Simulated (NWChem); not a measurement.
System: C₂H₅AlClN; SMILES of its parts C(C)#N.[AlH2][Cl]

Output (shortened):

```
             Northwest Computational Chemistry Package (NWChem) 7.3.0
             --------------------------------------------------------

                             Geometry "geometry" -> ""
                             -------------------------

 Output coordinates in angstroms (scale by  1.889725989 to convert to a.u.)

  No.       Tag          Charge          X              Y              Z
 ---- ---------------- ---------- -------------- -------------- --------------
    1 Al                  13.0000     1.06179900     1.06683600    -0.13532000
    2 H                    1.0000     1.73737600     1.06486100    -1.57742100
    3 H                    1.0000     1.94917900     1.04373700     1.18666000
    4 Cl                  17.0000    -0.79008600     2.14747400     0.01431000
    5 C                    6.0000    -0.62251100    -3.24646100    -0.08704300
    6 C                    6.0000    -0.09072000    -1.90280900    -0.09222100
    7 N                    7.0000     0.33027900    -0.83137300    -0.09875500
    8 H                    1.0000    -1.72066400    -3.20730300    -0.04658500
    9 H                    1.0000    -0.24705300    -3.79191300     0.79063200
   10 H                    1.0000    -0.31241200    -3.77190200    -1.00170200

 Effective nuclear repulsion energy (a.u.)     230.8534298905

  xc_inp: hfexch multiplicative factor not found.

                                 NWChem DFT Module
                                 -----------------

 Summary of "ao basis" -> "ao basis" (spherical)
 ------------------------------------------------------------------------------
       Tag                 Description            Shells   Functions and Types
 ---------------- ------------------------------  ------  ---------------------
 Al                          6-31g*                  8       18   4s3p1d
 H                           6-31g*                  2        2   2s
 Cl                          6-31g*                  8       18   4s3p1d
 C                           6-31g*                  6       14   3s2p1d
 N                           6-31g*                  6       14   3s2p1d

            General Information
            -------------------
          SCF calculation type: DFT
          Wavefunction type:  closed shell.
          No. of atoms     :    10
          No. of electrons :    54
           Alpha electrons :    27
            Beta electrons :    27
          Charge           :     0
          Spin multiplicity:     1
          Use of symmetry is: off; symmetry adaption is: off
          Maximum number of iterations: 150
          AO basis - number of functions:    88
                     number of shells:    44
          Convergence on energy requested:  1.00D-06
          Convergence on density requested:  1.00D-05
          Convergence on gradient requested:  5.00D-04

              XC Information
              --------------
                     Hartree-Fock (Exact) Exchange  1.000

      Superposition of Atomic Density Guess
      -------------------------------------

 Sum of atomic energies:        -833.41464266

      Non-variational initial energy
      ------------------------------

 Total energy =    -835.343086
 1-e energy   =   -1607.859021
 2-e energy   =     541.662505
 HOMO         =      -0.343467
 LUMO         =       0.034675

     ---------------------------------------------
      Total Density - Mulliken Population Analysis
     ---------------------------------------------

    Atom       Charge   Shell Charges
 -----------   ------   -------------------------------------------------------
    1 Al  13    12.39   2.00  2.00  5.97  0.83  0.98  0.22  0.21  0.17
    2 H    1     1.18   0.48  0.70
    3 H    1     1.18   0.48  0.70
    4 Cl  17    17.55   2.00  2.00  5.98  1.38  3.79  0.56  1.82  0.01
    5 C    6     6.59   2.00  0.70  1.99  0.65  1.22  0.03
    6 C    6     5.18   2.00  0.73  1.52  0.42  0.46  0.06
    7 N    7     7.73   2.00  0.84  2.49  0.92  1.45  0.02
    8 H    1     0.73   0.44  0.28
    9 H    1     0.73   0.44  0.28
   10 H    1     0.73   0.44  0.28

   convergence    iter        energy       DeltaE   RMS-Dens  Diis-err
 ---------------- ----- ----------------- --------- --------- ---------
 d= 0,ls=0.0,diis     1   -834.4654098108 -1.07D+03  8.94D-03  5.63D-01
 d= 0,ls=0.0,diis     2   -834.5254298125 -6.00D-02  3.41D-03  3.39D-01
 d= 0,ls=0.0,diis     3   -834.5608210622 -3.54D-02  1.27D-03  1.01D-02
 d= 0,ls=0.0,diis     4   -834.5628341350 -2.01D-03  3.58D-04  9.14D-04
 d= 0,ls=0.0,diis     5   -834.5629888565 -1.55D-04  1.00D-04  3.99D-05
  Resetting Diis
 d= 0,ls=0.0,diis     6   -834.5629984939 -9.64D-06  1.75D-05  2.20D-06
 d= 0,ls=0.0,diis     7   -834.5629988562 -3.62D-07  3.42D-06  7.56D-08

         Total DFT energy =     -834.562998856204
      One electron energy =    -1611.020567833338
           Coulomb energy =      610.093163308618
    Exchange-Corr. energy =      -64.489024221962
 Nuclear repulsion energy =      230.853429890478

 Numeric. integr. density =        0.000000000000

                       DFT Final Molecular Orbital Analysis
                       ------------------------------------

 Vector   25  Occ=2.000000D+00  E=-4.307325D-01
              MO Center= -2.6D-02,  1.7D+00, -4.9D-02, r^2= 3.2D+00
   Bfn.  Coefficient  Atom+Function         Bfn.  Coefficient  Atom+Function
  ----- ------------  ---------------      ----- ------------  ---------------
    31      0.564918   4 Cl pz               35      0.318631   4 Cl pz
     9      0.229507   1 Al pz               27     -0.220169   4 Cl pz
    20     -0.129356   2 H  s                22      0.128762   3 H  s
    19     -0.118286   2 H  s                21      0.117861   3 H  s
     5     -0.097906   1 Al pz               13      0.063390   1 Al pz

 Vector   26  Occ=2.000000D+00  E=-4.122386D-01
              MO Center= -5.6D-01,  2.0D+00, -4.8D-03, r^2= 2.0D+00
   Bfn.  Coefficient  Atom+Function         Bfn.  Coefficient  Atom+Function
  ----- ------------  ---------------      ----- ------------  ---------------
    30      0.519395   4 Cl py               29      0.417004   4 Cl px
    34      0.322664   4 Cl py               33      0.244992   4 Cl px
    26     -0.202715   4 Cl py               25     -0.163052   4 Cl px
    20     -0.083092   2 H  s                22     -0.083236   3 H  s
    74      0.080387   7 N  s                72      0.065691   7 N  py

 Vector   27  Occ=2.000000D+00  E=-3.786476D-01
              MO Center=  9.2D-01,  1.4D+00, -1.2D-01, r^2= 3.9D+00
   Bfn.  Coefficient  Atom+Function         Bfn.  Coefficient  Atom+Function
  ----- ------------  ---------------      ----- ------------  ---------------
    31      0.404496   4 Cl pz               20      0.283498   2 H  s
    22     -0.283061   3 H  s                35      0.271563   4 Cl pz
     9     -0.259645   1 Al pz               19      0.192887   2 H  s
    21     -0.192718   3 H  s                27     -0.157741   4 Cl pz
     5      0.111594   1 Al pz               17      0.091508   1 Al d  1

 Vector   28  Occ=0.000000D+00  E= 1.096951D-01
              MO Center=  3.2D-01, -9.5D-01, -1.2D-01, r^2= 6.2D+00
   Bfn.  Coefficient  Atom+Function         Bfn.  Coefficient  Atom+Function
  ----- ------------  ---------------      ----- ------------  ---------------
    12      0.545804   1 Al py               61      0.513794   6 C  px
    84      0.479762   8 H  s                11     -0.377937   1 Al px
    32     -0.371981   4 Cl s                75     -0.344353   7 N  px
    57      0.329034   6 C  px               88     -0.327863  10 H  s
    86     -0.294217   9 H  s                47      0.270291   5 C  px

 Vector   29  Occ=0.000000D+00  E= 1.202437D-01
              MO Center=  1.9D-02, -1.8D+00, -9.1D-02, r^2= 3.2D+00
   Bfn.  Coefficient  Atom+Function         Bfn.  Coefficient  Atom+Function
  ----- ------------  ---------------      ----- ------------  ---------------
    63      0.591181   6 C  pz               86     -0.579879   9 H  s
    88      0.560421  10 H  s                77     -0.532449   7 N  pz
    59      0.392119   6 C  pz               49      0.364762   5 C  pz
    73     -0.332096   7 N  pz               22      0.178076   3 H  s
    13     -0.176105   1 Al pz               20     -0.176370   2 H  s

 Vector   30  Occ=0.000000D+00  E= 1.381383D-01
              MO Center=  8.4D-01,  3.1D-01, -1.3D-01, r^2= 9.5D+00
   Bfn.  Coefficient  Atom+Function         Bfn.  Coefficient  Atom+Function
  ----- ------------  ---------------      ----- ------------  ---------------
    12      1.008035   1 Al py               46      1.006520   5 C  s
    84     -0.591619   8 H  s                11      0.453756   1 Al px
    74      0.397348   7 N  s                62      0.310051   6 C  py
    86     -0.246499   9 H  s                10     -0.228295   1 Al s
    34     -0.228552   4 Cl py               88     -0.225864  10 H  s

     ---------------------------------------------
      Total Density - Mulliken Population Analysis
     ---------------------------------------------

    Atom       Charge   Shell Charges
 -----------   ------   -------------------------------------------------------
    1 Al  13    12.32   2.00  2.00  5.98  0.70  1.15  0.12  0.13  0.24
    2 H    1     1.21   0.48  0.73
    3 H    1     1.21   0.48  0.73
    4 Cl  17    17.47   2.00  2.00  5.98  1.33  3.60  0.62  1.92  0.01
    5 C    6     6.57   2.00  0.64  2.09  0.71  1.08  0.05
    6 C    6     5.56   2.00  0.72  1.88  0.33  0.58  0.06
    7 N    7     7.47   2.00  0.80  2.30  0.98  1.34  0.04
    8 H    1     0.73   0.50  0.23
    9 H    1     0.74   0.50  0.23
   10 H    1     0.74   0.50  0.23

     -------------------------------------------
      Total Density - Lowdin Population Analysis
     -------------------------------------------

    Atom       Charge   Shell Charges
 -----------   ------   -------------------------------------------------------
    1 Al  13    12.83   2.00  1.98  5.90  0.52  1.18  0.33  0.54  0.37
    2 H    1     1.13   0.48  0.64
    3 H    1     1.13   0.48  0.64
    4 Cl  17    17.28   2.00  2.00  5.92  1.13  3.36  0.67  2.20  0.01
    5 C    6     6.37   1.99  0.53  1.90  0.44  1.42  0.08
    6 C    6     5.82   1.98  0.56  1.69  0.38  1.09  0.13
    7 N    7     7.02   1.99  0.72  2.15  0.56  1.53  0.06
    8 H    1     0.81   0.48  0.33
    9 H    1     0.81   0.48  0.34
   10 H    1     0.81   0.48  0.34

     Multipole analysis of the density
     ---------------------------------

     L   x y z        total         alpha         beta         nuclear
     -   - - -        -----         -----         ----         -------
     0   0 0 0     -0.000000    -27.000000    -27.000000     54.000000

     1   1 0 0     -0.518929     -0.080808     -0.080808     -0.357313
     1   0 1 0     -3.785037     -6.615109     -6.615109      9.445181
     1   0 0 1     -0.023969      3.702437      3.702437     -7.428844

     2   2 0 0    -36.214528    -86.571026    -86.571026    136.927525
     2   1 1 0      4.262863    -13.295564    -13.295564     30.853990
     2   1 0 1      0.160097      3.906219      3.906219     -7.652341
     2   0 2 0    -23.376387   -411.842264   -411.842264    800.308141
     2   0 1 1      0.426911     -4.174157     -4.174157      8.775224
     2   0 0 2    -35.877123    -28.532804    -28.532804     21.188484

                     NWChem Electrostatic Potential Fit Module
                     -----------------------------------------

 Atom parameters

 Number of atoms is                                   10
 Number of basis functions is                         88

 Grid parameters

 Maximum number of grid points is                  46261
 Number of grid points is                          46260
 Grid range                                     0.300000 nm
 Grid spacing                                   0.020000 nm
 Probe radius                                   0.070000 nm
 Atom radius factor                             1.000000

 Atomic radii

    1    0.100000
    6    0.147000
    7    0.140000
   13    0.195000
   17    0.169000
 FASTESP  F
  using M.O. file = ./job.movecs

    Atom              Coordinates                           Charge

                                                  ESP

    1 Al    0.106180    0.106684   -0.013532    0.794143
    2 H     0.173738    0.106486   -0.157742   -0.304953
    3 H     0.194918    0.104374    0.118666   -0.304847
    4 Cl   -0.079009    0.214747    0.001431   -0.449707
    5 C    -0.062251   -0.324646   -0.008704   -0.192332
    6 C    -0.009072   -0.190281   -0.009222    0.432710
    7 N     0.033028   -0.083137   -0.009876   -0.343421
    8 H    -0.172066   -0.320730   -0.004659    0.127911
    9 H    -0.024705   -0.379191    0.079063    0.120291
   10 H    -0.031241   -0.377190   -0.100170    0.120206
                                            ------------
                                                0.000000

 Dipole moment                                  3.797999

 Quadrupole moment Qxx                         -8.701418
                   Qyy                         17.448243
                   Qzz                         -8.746826

 RMS deviation kJ/mol                           0.061747

 RRMS %                                        13.202916
```

Level: Hartree-Fock/6-31G* (spherical d). The geometry was optimised at PBE0/def2-SVP.

**Question.** Write an input that gives this output.

**Answer.** One answer among several that fit: the input that was run:
```
start job
memory heap 200 mb stack 900 mb global 1100 mb
geometry units angstroms noautosym nocenter noautoz
  Al     1.061799     1.066836    -0.135320
  H      1.737376     1.064861    -1.577421
  H      1.949179     1.043737     1.186660
  Cl    -0.790086     2.147474     0.014310
  C     -0.622511    -3.246461    -0.087043
  C     -0.090720    -1.902809    -0.092221
  N      0.330279    -0.831373    -0.098755
  H     -1.720664    -3.207303    -0.046585
  H     -0.247053    -3.791913     0.790632
  H     -0.312412    -3.771902    -1.001702
end
basis spherical
  * library 6-31g*
end
dft
  xc hfexch
  iterations 150
  mulliken
end
task dft energy
esp
  recalculate
  probe 0.07
  range 0.3
  factor 1.0
  spacing 0.02
end
task esp
```
